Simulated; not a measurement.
```yaml
crystal:
  periodic: [false, false, false]
  atoms:
    - {symbol: Ga, position_ang: [-0.271553, -0.460380, -0.002741]}
    - {symbol: C, position_ang: [1.680036, -0.712428, -0.000699]}
    - {symbol: H, position_ang: [2.109845, -0.350808, 0.947741]}
    - {symbol: H, position_ang: [2.153266, -0.145000, -0.817816]}
    - {symbol: H, position_ang: [1.921775, -1.778976, -0.114530]}
    - {symbol: C, position_ang: [-1.435917, 1.125943, 0.004728]}
    - {symbol: H, position_ang: [-1.344584, 1.667248, -0.951254]}
    - {symbol: H, position_ang: [-1.154081, 1.822911, 0.809814]}
    - {symbol: H, position_ang: [-2.484198, 0.822546, 0.139020]}
    - {symbol: F, position_ang: [-1.174591, -1.991046, -0.014271]}
basis:
  gaussian: {orbitals: STO-3G}
total_charge: -1
magnetization: {spin_polarized: true, initial_magnetization: 1}
hamiltonian: {xc: {name: HF}}
scf: {omitted_lower_state_checks: [starts]}
```

```sh
$ dft run in.yaml --threads 4 --pin off --events-out ev --progress --plain --max-ram 3916MiB
```

Shortened log:

```
Functional definition: HF
478 factors; integrals over basis functions are off by at most 1.1e-4 eV
mean field evaluation 1: about -56517.2234 eV, gradient 1.3e1 eV
mean field evaluation 2: about -56517.3570 eV, gradient 1.3e1 eV
mean field evaluation 4: about -56519.5611 eV, gradient 1.6e0 eV
mean field evaluation 8: about -56519.6334 eV, gradient 7.4e-1 eV
mean field evaluation 16: about -56520.2152 eV, gradient 1.7e-5 eV
mean field -56520.21522411 eV, -2077.0795987083 hartree, gradient 3.4e-5 eV, S^2 1.459837; 0 other end points of the search recorded, 0 dependent functions left out
reference -56520.21522411 eV, -2077.0795987083 hartree; 30, 29 occupied and 9, 10 virtual orbitals, 478 factors
Total energy: -56520.21522411 eV, -2077.0795987083 hartree
Checks for a lower state left out: starts
```

Hardware: 4 threads of Arm Neoverse V1 on a shared host. Wall time 0.3 s.

The highest occupied level of an anion often lies above zero with these methods, and sets without diffuse functions describe the outer electron poorly. The charge -1 doublet is spin-contaminated (final ⟨S²⟩ up to 1.46, 0.75 for a pure state).
